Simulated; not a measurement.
Results of a calculation; reference values are marked as such.
The lanthanum ion La+, configuration [Kr] 4d10 5s2 5p5.75 5d2.25 (fractional occupations, a model configuration). Level of theory: non-relativistic Kohn-Sham, PBE, spin-polarised, spherical densities, point nucleus; open shells are filled with parallel spins first (spin-orbit coupling, left out, can overturn this in heavy ions); relativity is left out, which matters for an element this heavy (a radial shooting solver on a logarithmic mesh with Libxc functionals).

X-ray form factor f0, the Fourier transform of the density (f0(0) = 56):

| sin(theta)/lambda (1/angstrom) | f0 (electrons) |
|---|---|
| 0.05 | 54.929 |
| 0.1 | 52.179 |
| 0.15 | 48.663 |
| 0.2 | 45.088 |
| 0.25 | 41.808 |
| 0.3 | 38.927 |
| 0.4 | 34.209 |
| 0.5 | 30.368 |
| 0.6 | 27.035 |
| 0.8 | 21.742 |
| 1 | 18.265 |
| 1.25 | 15.458 |
| 1.5 | 13.196 |
| 2 | 9.225 |

Timing: the run behind this took 0.17 s of wall time on one thread (processor not recorded).
